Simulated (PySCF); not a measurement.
# Complete the spectrum of C2H6ClFSi

Species: C₂H₆ClFSi.
SMILES: `C[SiH2][C@@H](F)Cl`

Level of theory: PySCF 2.14.0, density-fitted response routines, TDDFT B3LYP/def2-SVPD, vertical, gas phase, core orbitals frozen in the response. Isolated species at its GFN2-xTB geometry (one conformer only). Torsions of this conformer, `[CH3:1][SiH2:2][C@@H:3]([F:4])[Cl:5]`: C1–Si2–C3–F4 -59°.

Lowest singlets, with some entries withheld (?).

```tsv
state	E (eV)	f	main configurations (H = HOMO, L = LUMO)
S1	6.65	0.030	H→L (90%)
S2	?	?	?
S3	7.52	0.0021	?
S4	7.53	0.0082	H→L+2 (73%), H-1→L (20%)
S5	7.98	0.069	H→L+3 (94%)
S6	8.14	0.0093	?
S7	8.17	?	H-1→L+1 (85%)
S8	?	?	H→L+4 (38%), H-2→L (36%)
```

(1) Supply the missing values.

(2) Where do the lowest triplets lie (Tamm–Dancoff)?

(3) How far apart are S1 and S4, in eV and cm⁻¹?

(4) What is the mean static polarisability from the same response equations?

Results:

(1) 
- S2: E = 7.22 eV; f = 0.0043; H→L+1 (94%)
- S3: H-1→L (70%), H→L+2 (21%)
- S6: H-2→L (52%), H→L+4 (36%)
- S7: f = 0.0069
- S8: E = 8.27 eV; f = 0.039

(2) T1 6.03 eV, H→L (82%), H→L+2 (9%); T2 6.87 eV, H-1→L (78%), H-1→L+2 (11%); T3 6.97 eV, H→L+1 (82%). E(S1) − E(T1) = +0.62 eV.

(3) 7.534 − 6.648 = 0.886 eV, or about 7140 cm⁻¹.

(4) 67.7 au (10.03 Å³), with principal values 61.0, 66.8 and 75.1 au.

Run time: the TDDFT B3LYP/def2-SVPD run behind this (11 atoms in its input) took 19 s of wall time on one thread of Arm Neoverse V1, with a peak memory of 0.68 GiB. The host was shared, so the time is rough.
